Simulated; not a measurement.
Input (PBE/def2-TZVP):

Input:
```yaml
crystal:
  periodic: [false, false, false]
  atoms:
    - {symbol: Bi, position_ang: [-0.25936826, -0.14047736, 0.35475257]}
    - {symbol: Cl, position_ang: [-0.27877501, 1.98066989, -0.88423080]}
    - {symbol: Cl, position_ang: [1.54510241, -1.29480986, -0.84779644]}
basis:
  gaussian:
    orbitals: def2-TZVP
hamiltonian:
  xc: {name: PBE}
magnetization: {spin_polarized: true, initial_magnetization: 1}
relax: {f_tol: 0.003, max_steps: 100}
```

Output:

```
WARN dft: RAYON_NUM_THREADS=1 ignored (pool sized by the plan → 1); use --threads N
Functional definition: PBE
integrals: 0.05 GiB planned
872 factors; their error is unknown
mean field: 0.42 GiB planned
mean field evaluation 1: about -30877.7034 eV, gradient 1.7e1 eV
mean field evaluation 2: about -30865.7310 eV, gradient 4.9e1 eV
mean field evaluation 4: about -30879.4928 eV, gradient 1.9e0 eV
mean field evaluation 8: about -30879.5051 eV, gradient 3.8e-2 eV
mean field evaluation 16: about -30879.5051 eV, gradient 2.9e-6 eV
mean field -30879.50514846 eV, -1134.8008833254 hartree, gradient 2.0e-6 eV, S^2 0.751942; 0 other end points of the search recorded, 0 dependent functions left out
the calculation of the forces begins
reference -30879.50518520 eV, -1134.8008846758 hartree; 29, 28 occupied and 95, 96 virtual orbitals, 872 factors
relax step   1: F+E_penalty+E_count = -30879.50514846 eV  Δ(F+E_penalty+E_count) = +0.000e0 eV  max|allowed force component| = 3.716e-2 eV/Å  Δτ_max = 0.0000 Å  (31 SCF iters, accepted)
these checks for a lower state are left out or cut short: starts, cluster_reference, orbital_swaps, neighbouring_geometries, increment
integrals: 0.05 GiB planned
872 factors; their error is unknown
mean field: 0.42 GiB planned
mean field -30879.50539207 eV, -1134.8008922780 hartree, gradient 7.6e-5 eV, S^2 0.751939; 0 other end points of the search recorded, 0 dependent functions left out
the calculation of the forces begins
reference -30879.50542886 eV, -1134.8008936302 hartree; 29, 28 occupied and 95, 96 virtual orbitals, 872 factors
relax step   2: F+E_penalty+E_count = -30879.50539207 eV  Δ(F+E_penalty+E_count) = -2.436e-4 eV  max|allowed force component| = 2.661e-2 eV/Å  Δτ_max = 0.0169 Å  (27 SCF iters, accepted)
these checks for a lower state are left out or cut short: starts, cluster_reference, orbital_swaps, neighbouring_geometries, increment
integrals: 0.05 GiB planned
872 factors; their error is unknown
mean field: 0.42 GiB planned
mean field -30879.50549571 eV, -1134.8008960866 hartree, gradient 7.8e-5 eV, S^2 0.751941; 0 other end points of the search recorded, 0 dependent functions left out
the calculation of the forces begins
reference -30879.50553248 eV, -1134.8008974381 hartree; 29, 28 occupied and 95, 96 virtual orbitals, 872 factors
relax step   3: F+E_penalty+E_count = -30879.50549571 eV  Δ(F+E_penalty+E_count) = -1.036e-4 eV  max|allowed force component| = 2.725e-4 eV/Å  Δτ_max = 0.0053 Å  (28 SCF iters, accepted)
integrals: 0.05 GiB planned
872 factors; their error is unknown
mean field: 0.42 GiB planned
mean field evaluation 32: about -30879.5055 eV, gradient 7.8e-5 eV
mean field -30879.50549571 eV, -1134.8008960866 hartree, gradient 7.8e-5 eV, S^2 0.751941; 1 other end points of the search recorded, 0 dependent functions left out
the calculation of the forces begins
reference -30879.50553248 eV, -1134.8008974381 hartree; 29, 28 occupied and 95, 96 virtual orbitals, 872 factors
Total energy: -30879.50553248 eV, -1134.8008974381 hartree
Atom 0 at    -0.254130    -0.137640     0.347588 Å, force     0.000057     0.000031    -0.000078 eV/Å
Atom 1 at    -0.286543     1.988499    -0.880751 Å, force     0.000114    -0.000272     0.000042 eV/Å
Atom 2 at     1.547632    -1.305476    -0.844111 Å, force    -0.000172     0.000241     0.000036 eV/Å
Dipole moment:    -0.408116    -0.221041     0.558204 e Å
```
